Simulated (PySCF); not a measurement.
Values are calculated unless marked as measured or tabulated.
**GaAs2H4O(-)**

GaAs2H4O(-) is a small molecule (built as: end group O-), charge -1, singlet. The structure, one conformer, was relaxed in the gas phase by PBE0-D3(BJ)/def2-SVP. No frequency run checks that it is a minimum.

SMILES: [O-][Ga]([AsH2])[AsH2]

Coordinates in Å:
```
As1     1.288    1.715   -0.415
Ga2    -0.846    0.441   -0.133
As3    -0.395   -1.864   -0.995
O4     -2.331    1.056    0.398
H5      1.059    2.572    0.829
H6      2.120    0.697    0.369
H7      0.659   -2.155    0.074
H8     -1.506   -2.491   -0.154
```

Shieldings: GIAO PBE0/aug-pcSseg-2.  Core levels by delta-SCF with SCAN, aug-pcX-2 on the ionised atom and aug-pcseg-1 elsewhere, spin-free X2C; from the vacuum level, for chosen atoms.

Task: Give the shieldings and core levels atom by atom.

Result: 
| atoms | bonded to | σ (ppm) | δ (ppm) | core level (eV) |
| --- | --- | --- | --- | --- |
| As1 | 1 Ga + 2 H | 1905.0 | - | - |
| Ga2 | 2 As + 1 O | 1338.8 | - | - |
| As3 | 1 Ga + 2 H | 1902.7 | - | - |
| O4 | 1 Ga | -154.6 | - | 1s 529.27 |
| H5 | 1 As | 29.60 | - | - |
| H6 | 1 As | 29.97 | - | - |
| H7 | 1 As | 29.99 | - | - |
| H8 | 1 As | 29.58 | - | - |

Values are those of this one static structure; atoms that internal rotation interchanges would show their mean in an NMR spectrum.

Task: By CAM-B3LYP/def2-SVPD (TDDFT singlets, Tamm-Dancoff triplets, ionisation by delta-SCF), where does absorption start, and what does vertical ionisation take?

Result: The lowest singlet lies at 3.79 eV (f 0.016), the strongest of the first 6 at 3.91 eV (f 0.157), the lowest triplet at 3.42 eV; vertical ionisation takes 3.10 eV.

Shieldings and excitations lack spin-orbit coupling, which matters at and next to atoms heavier than Zn. Excited states of gas-phase anions may lie above the detachment limit and hang on the basis.

The 3 runs behind this took 4.7 min in all, one thread each of Arm Neoverse V1 on a shared host, launched as `OMP_NUM_THREADS=1 python cluster_run.py task.json out`.
